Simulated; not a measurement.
All-electron atom: Pa II in [Rn] 5f2 6d2 (not the ground configuration).

Method: scalar-relativistic Kohn-Sham, B86b exchange with PBE correlation, spin-polarised, spherical densities, finite nucleus; open shells are filled with parallel spins first (spin-orbit coupling, left out, can overturn this in heavy ions); Fermi nuclear charge, rms radius 5.6995 fm; computed with a radial shooting solver on a logarithmic mesh with Libxc functionals.

Energy parts (hartree):
total: -27192.0537
kinetic: 31797.3378
electron-nucleus: -68655.5159
Hartree: 10130.2767
exchange-correlation: -464.1523

Orbitals (lengths in bohr, moments of r in powers of bohr):
\begin{tabular}{lrrr}
orbital & occ. & eigenvalue (hartree) & <r^2> \\ \hline
1s down & 1 & -4149.055 & 0.0002701 \\
1s up & 1 & -4149.055 & 0.0002701 \\
2s up & 1 & -772.7513 & 0.004041 \\
2s down & 1 & -772.7504 & 0.004041 \\
2p up & 3 & -644.8403 & 0.003591 \\
2p down & 3 & -644.8396 & 0.003591 \\
3s up & 1 & -194.4919 & 0.02587 \\
3s down & 1 & -194.4863 & 0.02587 \\
3p up & 3 & -158.8592 & 0.02762 \\
3p down & 3 & -158.8533 & 0.02762 \\
3d up & 5 & -127.3102 & 0.02299 \\
3d down & 5 & -127.3053 & 0.02299 \\
4s up & 1 & -49.31238 & 0.1198 \\
4s down & 1 & -49.30811 & 0.1199 \\
4p up & 3 & -37.65962 & 0.1395 \\
4p down & 3 & -37.65606 & 0.1395 \\
4d up & 5 & -25.71703 & 0.1526 \\
4d down & 5 & -25.71311 & 0.1526 \\
4f up & 7 & -12.99508 & 0.1539 \\
4f down & 7 & -12.98910 & 0.1538 \\
5s up & 1 & -10.99199 & 0.5205 \\
5s down & 1 & -10.97093 & 0.5196 \\
5p up & 3 & -7.42052 & 0.6622 \\
5p down & 3 & -7.39262 & 0.6607 \\
5d up & 5 & -3.60790 & 0.9348 \\
5d down & 5 & -3.57188 & 0.9312 \\
6s up & 1 & -1.86765 & 2.562 \\
6s down & 1 & -1.81473 & 2.548 \\
6p up & 3 & -1.02189 & 3.937 \\
6p down & 3 & -0.96357 & 3.913 \\
5f up & 2 & -0.27988 & 3.280 \\
6d up & 2 & -0.27971 & 10.76 \\
5f down & 0 & -0.22759 & 3.217 \\
6d down & 0 & -0.22005 & 11.21 \\
\end{tabular}

The highest occupied level is 6d up at -7.611 eV. Spin moment in Bohr magnetons: 4. Summed over all electrons, <r^2> = 76.31 bohr^2, which gives a Langevin (diamagnetic) susceptibility term of -60.4 x 10^-6 cm^3/mol. The electron density at the nucleus is 6.3e+06 e/bohr^3 (large components only). The density falls to 0.001 e/bohr^3 at r = 4.56 bohr. The spin density at the nucleus is -24.33 e/bohr^3 (1s 0.02, 2s -0.92, 3s -3.23, 4s 3.70, 5s -15.74, 6s -8.16).

Time and hardware: the run behind this took 0.5 s of wall time on one thread (processor not recorded).
